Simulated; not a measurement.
Species: the caesium ion Cs2+. Configuration: [Kr] 4d10 5s2 5p4.75 6p0.25 (fractional occupations, a model configuration). Calculated with a radial shooting solver on a logarithmic mesh with Libxc functionals: Dirac Kohn-Sham, PBE, spin-unpolarised, spherical densities, finite nucleus; open shells are shared between the two j in proportion to 2j + 1; Fermi nuclear charge, rms radius 4.8041 fm.

Radial electron density D(r) = 4 pi r^2 rho(r):

| r (bohr) | D(r) (e/bohr) |
|---|---|
| 0.001986 | 7.164 |
| 0.002312 | 9.131 |
| 0.002691 | 11.57 |
| 0.003158 | 14.73 |
| 0.003677 | 18.38 |
| 0.00428 | 22.72 |
| 0.004983 | 27.79 |
| 0.005847 | 33.88 |
| 0.006807 | 40.29 |
| 0.007925 | 47.11 |
| 0.0093 | 54.38 |
| 0.01083 | 60.91 |
| 0.0126 | 66.51 |
| 0.01479 | 70.79 |
| 0.01722 | 72.81 |
| 0.02004 | 72.64 |
| 0.02352 | 70.39 |
| 0.02738 | 67.19 |
| 0.03188 | 64.41 |
| 0.03741 | 63.78 |
| 0.04355 | 66.72 |
| 0.0507 | 73.29 |
| 0.0595 | 82.48 |
| 0.06927 | 90.16 |
| 0.08064 | 93.31 |
| 0.09463 | 89.63 |
| 0.1102 | 80.85 |
| 0.1282 | 71.58 |
| 0.1493 | 67.21 |
| 0.1752 | 70.30 |
| 0.204 | 76.83 |
| 0.2375 | 79.18 |
| 0.2787 | 70.96 |
| 0.3244 | 54.43 |
| 0.3777 | 37.44 |
| 0.4432 | 27.71 |
| 0.5159 | 27.59 |
| 0.6006 | 30.78 |
| 0.7048 | 30.66 |
| 0.8206 | 25.33 |
| 0.9553 | 17.78 |
| 1.121 | 11.32 |
| 1.305 | 7.952 |
| 1.519 | 6.412 |
| 1.783 | 5.247 |
| 2.076 | 3.882 |
| 2.416 | 2.411 |
| 2.836 | 1.186 |
| 3.301 | 0.5111 |
| 3.843 | 0.2132 |
| 4.474 | 0.1092 |
| 5.25 | 0.06782 |
| 6.112 | 0.04089 |
| 7.115 | 0.01961 |
| 8.35 | 0.006446 |
| 9.72 | 0.001531 |
| 11.32 | 0.0002393 |

D(r) has 4 maxima, at r = 0.0184, 0.0806, 0.230, 0.651 bohr, and minima at 0.0357, 0.152, 0.476 bohr, inside which lie 2.02, 11.21, 28.95 electrons.

The run behind this needed 0.21 s on one thread (processor not recorded).
